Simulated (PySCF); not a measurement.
# Ionisation energy of Rn by level of theory

Rn [Rn] (1S) → Rn⁺ [Xe] 4f14 5d10 6s2 6p5 (2P), as a difference of total energies. Calculation: PySCF 2.14, in def2-TZVP with the def2 core potential (60 electrons); a scalar-relativistic core potential. Correlated levels: valence: 5s2 5p6 5d10 frozen. The calculations carry no spin-orbit coupling.

```csv
method,ionisation energy (eV),difference from reference (eV)
UHF,10.763,+0.015
M06-2X,11.553,+0.805
r2SCAN,11.671,+0.923
MP2 (valence),11.495,+0.747
SCS-MP2 (valence),11.438,+0.690
CCSD (valence),11.430,+0.682
CCSD(T) (valence),11.464,+0.716
```

Reference: 10.748 eV (measured; NIST Atomic Spectra Database, ionization energies).

The reference lies between the lowest fine-structure levels, while these numbers refer to the centres of the terms.

Errors of the correlated levels include the incompleteness of this basis and the frozen core.
